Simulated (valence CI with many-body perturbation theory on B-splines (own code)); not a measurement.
# E1 transitions of Cm90+

Calculated by valence CI with perturbative core correlation (CI+MBPT): four valence electrons over a frozen Dirac-Fock core [He], radial functions for each j: 11 s, 11 p, 10 d, 8 f, 5 g, 2 h, with the one-electron correlation potential Σ1, the two-electron term Σ2, the three-electron term Σ3, Breit, model QED; selected CI, second order for the rest, scaled by the run's own slope (own B-spline code, finite nucleus).

No measured spectrum was set against this ion. As an estimate, large intervals hold to a few tenths of a per cent, small ones and those within an open d or f shell to about a per cent. Among the levels kept, up to 990 cm⁻¹ of a level comes from second order outside the variational space, and about a tenth of that is noise between levels of different J, which matters for small intervals.

Lines 151 to 200 of 583 in falling wavelength, among levels below 233270 × 10³ cm⁻¹, chosen from the strongest by gf and those to the six lowest levels. Wavelengths and rates use the calculated energies. Electric multipoles are in the length gauge, E1 and E2 with the static RPA response of the core. Weak lines are less certain than strong ones. Lines between different terms over intervals too small for the method are left out, as are lines whose strength nearly cancels. The highest levels of a list are the least certain.

Levels are named by their leading jj configuration (3d3/2^4 stands for four electrons in 3d with j = 3/2), which in mixed levels can hold well under half, so a name can repeat and another be missing. Letters in brackets count levels of one name in rising energy.

```csv
λ vac (nm),Upper,Lower,A (s⁻¹),log gf,Branch %
0.7635,(2s 2p1/2 2p3/2 3p3/2) J=1 [a],(2s 2p1/2 2p3/2 3s) J=2 [a],4.20e+12,-0.96,0.5
0.7634,(2s 2p1/2 2p3/2 3p3/2) J=1 [c],(2s 2p1/2 2p3/2 3s) J=1 [c],8.76e+12,-0.64,0.9
0.7633,(2s 2p1/2 2p3/2 3p3/2) J=1 [c],(2s 2p1/2 2p3/2 3s) J=2 [c],2.18e+12,-1.24,0.2
0.7631,(2s^2 2p1/2 3p3/2) J=1,(2s^2 2p1/2 3s) J=1,8.04e+12,-0.68,24.6
0.7630,(2s 2p1/2 2p3/2 3p3/2) J=0 [a],(2s 2p1/2 2p3/2 3s) J=1 [a],1.99e+13,-0.76,1.6
0.7615,(2s^2 2p1/2 3p3/2) J=1,(2s^2 2p1/2 3s) J=0,1.60e+13,-0.38,48.8
0.7614,(2p1/2^2 2p3/2 3p3/2) J=2,(2p1/2^2 2p3/2 3s) J=1,9.60e+12,-0.38,0.5
0.7598,(2s 2p1/2 2p3/2 3p3/2) J=2 [b],(2s 2p1/2 2p3/2 3s) J=3,4.82e+12,-0.68,0.6
0.7596,(2s 2p1/2 2p3/2 3p3/2) J=0 [b],(2s 2p1/2 2p3/2 3s) J=1 [b],1.84e+13,-0.80,8.7
0.7578,(2s 2p1/2 2p3/2 3p3/2) J=2 [d],(2s 2p1/2 2p3/2 3s) J=1 [b],1.32e+13,-0.25,1.6
0.7578,(2s 2p1/2 2p3/2 3d3/2) J=2 [b],(2s 2p1/2 2p3/2 3p1/2) J=2 [a],1.31e+12,-1.25,0.0
0.7572,(2s^2 2p3/2 3p3/2) J=2,(2s^2 2p3/2 3s) J=1,1.24e+13,-0.27,23.4
0.7568,(2s 2p1/2 2p3/2 3p3/2) J=1 [c],(2s 2p1/2 2p3/2 3s) J=0,6.02e+12,-0.81,0.6
0.7566,(2s 2p1/2^2 3p3/2) J=1,(2s 2p1/2^2 3s) J=1,8.26e+12,-0.67,0.7
0.7561,(2s 2p1/2 2p3/2 3p3/2) J=1 [c],(2s 2p1/2 2p3/2 3s) J=1 [b],5.99e+12,-0.81,0.6
0.7550,(2p1/2^2 2p3/2 3p3/2) J=2,(2p1/2^2 2p3/2 3s) J=2,9.62e+12,-0.39,0.5
0.7543,(2s^2 2p1/2 3d5/2) J=2,(2s 2p1/2^2 3s) J=1,1.16e+13,-0.31,0.5
0.7538,(2s 2p1/2 2p3/2 3p3/2) J=2 [a],(2s 2p1/2 2p3/2 3s) J=2 [a],9.17e+12,-0.41,1.2
0.7523,(2s 2p1/2 2p3/2 3p3/2) J=3 [b],(2s 2p1/2 2p3/2 3s) J=3,1.33e+13,-0.10,1.7
0.7513,(2s 2p1/2 2p3/2 3d3/2) J=1 [b],(2s 2p1/2 2p3/2 3p1/2) J=2 [a],3.09e+12,-1.11,0.0
0.7511,(2s 2p1/2 2p3/2 3p3/2) J=1 [d],(2s 2p1/2 2p3/2 3s) J=0,5.36e+12,-0.87,0.4
0.7511,(2s^2 2p3/2 3p3/2) J=2,(2s^2 2p3/2 3s) J=2,1.23e+13,-0.28,23.3
0.7505,(2s 2p1/2 2p3/2 3p3/2) J=1 [d],(2s 2p1/2 2p3/2 3s) J=1 [b],9.74e+12,-0.61,0.8
0.7439,(2p1/2^2 2p3/2 3p3/2) J=0,(2p1/2^2 2p3/2 3s) J=1,2.49e+13,-0.68,2.1
0.7412,(2s 2p1/2 2p3/2 3p3/2) J=2 [b],(2s 2p1/2 2p3/2 3s) J=2 [a],3.36e+12,-0.86,0.4
0.7394,(2s^2 2p3/2 3p3/2) J=0,(2s^2 2p3/2 3s) J=1,2.62e+13,-0.67,40.5
0.7359,(2s 2p1/2 2p3/2 3p3/2) J=3 [c],(2s 2p1/2 2p3/2 3s) J=2 [b],1.26e+12,-1.14,0.0
0.7280,(2s^2 2p3/2 3d5/2) J=3,(2s 2p1/2 2p3/2 3s) J=2 [b],1.65e+12,-1.04,0.0
0.7139,(2s 2p1/2 2p3/2 3p3/2) J=1 [d],(2s 2p1/2 2p3/2 3s) J=2 [b],3.20e+12,-1.13,0.2
0.2814,(2s^2 2p3/2^2) J=2,(2s 2p1/2^2 2p3/2) J=1,5.79e+11,-2.46,25.5
0.2756,(2s^2 2p3/2^2) J=0,(2s 2p1/2^2 2p3/2) J=1,1.27e+12,-2.84,53.1
0.2735,(2s^2 2p3/2^2) J=2,(2s 2p1/2^2 2p3/2) J=2,6.25e+11,-2.46,27.5
0.2436,(2s 2p1/2^2 4p1/2) J=1,(2s 2p1/2^2 3d3/2) J=2,7.25e+13,-0.71,6.5
0.2434,(2s 2p1/2^2 4p1/2) J=0,(2s 2p1/2^2 3d3/2) J=1,9.08e+13,-1.09,23.2
0.2434,(2s^2 2p1/2 4p1/2) J=0,(2s^2 2p1/2 3d3/2) J=1,8.98e+13,-1.10,22.9
0.2432,(2s^2 2p1/2 4p1/2) J=1,(2s^2 2p1/2 3d3/2) J=2,7.80e+13,-0.68,19.9
0.2426,(2s 2p1/2^2 4s) J=1,(2s^2 2p1/2 3d5/2) J=2,9.45e+13,-0.60,17.5
0.2423,(2s 2p1/2^2 4s) J=1,(2s 2p1/2^2 3p3/2) J=1,4.18e+13,-0.96,7.8
0.2417,(2s^2 2p1/2 4s) J=0,(2s^2 2p1/2 3p3/2) J=1,2.55e+14,-0.65,25.3
0.2416,(2s^2 2p1/2 4s) J=1,(2s^2 2p1/2 3p3/2) J=1,4.20e+13,-0.96,4.3
0.2415,(2s 2p1/2^2 4s) J=0,(2s 2p1/2^2 3p3/2) J=1,2.56e+14,-0.65,32.0
0.2415,(2s^2 2p1/2 4s) J=1,(2s^2 2p1/2 3p3/2) J=2,2.14e+14,-0.25,21.7
0.2411,(2s 2p1/2^2 4s) J=1,(2s 2p1/2^2 3p3/2) J=2,1.06e+14,-0.56,19.7
0.2322,(2s^2 2p1/2 4p3/2) J=1,(2s^2 2p1/2 3d5/2) J=2,2.97e+13,-1.14,16.0
0.2322,(2s 2p1/2^2 4p3/2) J=1,(2s 2p1/2^2 3d5/2) J=2,4.43e+13,-0.97,5.0
0.2316,(2s^2 2p1/2 4p3/2) J=2,(2s^2 2p1/2 3d5/2) J=3,4.55e+13,-0.74,18.8
0.2314,(2s 2p1/2^2 4p3/2) J=2,(2s 2p1/2^2 3d5/2) J=3,3.63e+13,-0.84,21.7
0.2312,(2s 2p1/2 2p3/2^2) J=2 [a],(2s^2 2p1/2 2p3/2) J=2,6.07e+11,-2.61,1.3
0.2306,(2s 2p1/2 2p3/2^2) J=2 [a],(2s^2 2p1/2 2p3/2) J=1,4.69e+13,-0.73,96.8
0.2293,(2s 2p1/2 2p3/2^2) J=3,(2s^2 2p1/2 2p3/2) J=2,4.54e+13,-0.60,99.5
```

Cost: the calculation behind this took 2.2 min of wall time on one thread of Intel Xeon Platinum 8259CL (Skylake/Cascade Lake). The host was shared with other jobs, which can slow a run.
